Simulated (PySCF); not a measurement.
**Spinor energies of Np⁵⁶⁺ (neptunium, charge +56)**

Start: [Kr] 4d1; 4d5/2 filled at m_j = +5/2. Calculated with PySCF 2.14 in an even-tempered Gaussian basis (16 s from 9.2 bohr⁻², ratio 2.8; 14 p from 12 bohr⁻², ratio 2.8; 9 d from 12 bohr⁻², ratio 2.8; 3 f from 43 bohr⁻², ratio 3): generalised Hartree-Fock with the X2C-1e Hamiltonian and a Gaussian nucleus; one run each with spin-orbit coupling (SO) screened by Boettger's factors, then bare. This is a chosen level, not necessarily the ground level.

```csv
spinor shell,electrons,"ε, screened SO (eV)","ε, bare SO (eV)",weight of nominal j (bare SO),"rms radius, bare SO (bohr)"
1s1/2,2,-122495.0,-122490.4,1.000,0.0150
2s1/2,2,-25714.6,-25713.1,1.000,0.0608
2p1/2,2,-24899.6,-24987.9,1.000,0.0507
2p3/2,4,-20854.6,-20832.7,1.000,0.0606
3s1/2,2,-8814.9,-8814.5,1.000,0.154
3p1/2,2,-8455.1,-8475.8,1.000,0.145
3p3/2,4,-7475.0,-7469.5,1.000,0.164
3d3/2,4,-6926.7,-6941.8,1.000,0.141
3d5/2,6,-6729.3,-6720.1,1.000,0.146
4s1/2,2,-4114.1,-4113.9,1.000,0.322
4p1/2,2,-3954.7,-3961.5,1.000,0.313
4p3/2,4,-3636.7,-3634.9,1.000,0.340
4d5/2,1,-3347.9,-3344.8,1.000,0.331
```

| quantity | screened SO | bare SO |
| --- | --- | --- |
| E (hartree) | -26376.28997 | -26381.09764 |
| M_J | 5/2 | 5/2 |
| ⟨J²⟩ | 8.751 | 8.751 |
| ⟨L²⟩ | 6.228 | 6.241 |
| ⟨S²⟩ | 0.977 | 0.991 |

Each row is a mean over spinors that exchange with the open shell spreads.

Breit and QED terms are absent; they matter most for the inner s and p1/2 levels.

Densities and radii are taken from the X2C orbitals without a picture-change correction, which distorts them close to the nucleus.
